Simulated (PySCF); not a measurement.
# What went wrong, or what changed?

The sound run of Yb(HCOO)3 (singlet in the valence; each metal's 4f electrons, 13 of them, lie in its core potential, out of spins and levels) uses PySCF 2.14.0, RKS PBE, Yb lcecp-1-SVP with ECP59, O def2-SVP, C def2-SVP, H def2-SVP; non-relativistic Hamiltonian with scalar-relativistic core potentials where named; density fitting; no spin-orbit coupling, grid (50, 194), threshold 1e-8 and 55 cycles at the relaxed geometry. This run, with dm0 from free metal ions and neutral atoms, differs:

```python
mol = gto.M(atom='''
Yb     0.00000    -0.00000     0.00000
O      2.00259     0.24643     1.08414
O      2.00259    -0.24643    -1.08414
C      2.62894     0.00000     0.00000
H      3.74812     0.00000     0.00000
O     -1.21471     1.61108     1.08414
O     -0.78788     1.85751    -1.08414
C     -1.31447     2.27673    -0.00000
H     -1.87406     3.24596    -0.00000
O     -0.78788    -1.85751     1.08414
O     -1.21471    -1.61108    -1.08414
C     -1.31447    -2.27673    -0.00000
H     -1.87406    -3.24596    -0.00000''',
    basis={'Yb': 'lcecp-1-SVP', 'O': 'def2-SVP', 'C': 'def2-SVP', 'H': 'def2-SVP'},
    ecp={'Yb': 'lcecp-1-SVP'},
    charge=0, spin=12)
mf = dft.UKS(mol, xc='PBE')
mf.grids.atom_grid = (50, 194)  # f atoms: unpruned, at least (60, 302)
mf = mf.density_fit()  # fitting sets: Yb AutoAux, O def2-universal-JKFIT, C def2-universal-JKFIT, H def2-universal-JKFIT
mf.conv_tol = 1e-08; mf.max_cycle = 88
mf.kernel(dm0)
```

**Question.** What was changed, and how did it end?

**Answer.** The spin was changed. The SCF did not converge. The cycle limit differs too. These settings are unsound on purpose: the numbers aren't the compound's.
```
init E= -612.201893042582
cycle= 1 E= -604.267583385298  delta_E= 7.93  |g|= 0.83  |ddm|= 3.85
cycle= 2 E= -601.562812512183  delta_E=  2.7  |g|= 2.06  |ddm|= 11.4
cycle= 3 E= -600.917319963539  delta_E= 0.645  |g|= 1.89  |ddm|= 7.75
cycle= 4 E= -603.596869555373  delta_E= -2.68  |g|= 1.09  |ddm|= 9.72
cycle= 5 E= -604.582713517043  delta_E= -0.986  |g|= 0.471  |ddm|= 2.65
...
cycle= 33 E= -604.760420828621  delta_E= -8.95e-09  |g|= 0.000121  |ddm|= 0.000644
cycle= 34 E= -604.760420832841  delta_E= -4.22e-09  |g|= 0.000126  |ddm|= 0.000543
cycle= 35 E= -604.760420838852  delta_E= -6.01e-09  |g|= 6.7e-05  |ddm|= 0.000212
Extra cycle  E= -604.760419433257  delta_E= 1.41e-06  |g|= 0.00145  |ddm|= 0.0022
SCF not converged.
```

Run from Python with OMP_NUM_THREADS=4; the lines above give its settings.
It took 25 s on 4 threads of Arm Neoverse V1, on a shared host.

An lcecp potential fixes the number of 4f electrons, so in runs with it no electron can move into or out of that shell.
